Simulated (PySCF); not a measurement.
Species: Cu(AsH3)(OMe), CH6AsCuO (singlet state).
SMILES: `C[O][Cu]<-[AsH3]`

The closed-shell ground state was solved at several levels (PySCF, density fitting, gas phase). Isolated species at its PBE0-D3(BJ)/def2-SVP geometry, gas phase. The calculation is non-relativistic and has no spin–orbit coupling, an omission that weighs most on arsenic.

| level | basis functions | HOMO (eV) | LUMO (eV) | gap (eV) | dipole (D) |
| --- | --- | --- | --- | --- | --- |
| PBE0/pcSseg-1 (pcSseg-2 on Cu) | 178 | -5.49 | -0.55 | 4.94 | 6.45 |
| B3LYP/pcSseg-1 (pcSseg-2 on Cu) | 178 | -5.28 | -0.76 | 4.52 | 6.25 |
| PBE/pcJ-1 (pcSseg-1 on As, pcSseg-1 on Cu) | 200 | -4.11 | -1.31 | 2.80 | 5.71 |
| PBE/pcSseg-1 (pcSseg-2 on Cu) | 178 | -4.21 | -1.33 | 2.88 | 5.64 |

Question: Estimate the row for B3LYP/def2-SVPD, a basis of 163 functions; the other rows only guide the guess.

Answer: HOMO -5.52 eV, LUMO -1.13 eV, gap 4.39 eV, dipole 6.46 D.

Question: Over all these levels, which gives the widest orbital gap and which the narrowest?

Answer: PBE0/pcSseg-1 (pcSseg-2 on Cu) (global hybrid, 25 % exact exchange) has the widest, 4.94 eV, and PBE/pcJ-1 (pcSseg-1 on As, pcSseg-1 on Cu) (GGA) the narrowest, 2.80 eV. Functional and basis both differ between the two, so the spread mixes both effects.

Question: In the pcSseg-1 (pcSseg-2 on Cu) basis, how does the gap go with the fixed share of exact exchange?

Answer: PBE (0 %) 2.88 eV; B3LYP (20 %) 4.52 eV; PBE0 (25 %) 4.94 eV. Each rise in the share widens the gap here.

Question: How far do the dipole and the HOMO energy spread over the levels?

Answer: The dipole runs from 5.64 to 6.46 D (mean 6.10 D) and the HOMO from -5.52 to -4.11 eV.

Cost: 5 timed runs behind this (inputs of 10 atoms) took 28 to 43 s of wall time each (median 35 s), on one thread of Arm Neoverse V1. Of these: B3LYP/pcSseg-1 Cu:pcSseg-2 NMR shielding, 28 s; PBE/pcSseg-1 Cu:pcSseg-2 NMR shielding, 35 s; PBE0/pcSseg-1 Cu:pcSseg-2 NMR shielding, 39 s; TDDFT B3LYP/def2-SVPD, 43 s. The times give a sense of scale, and aren't a controlled comparison. The hosts were shared with other jobs, which can slow a run.
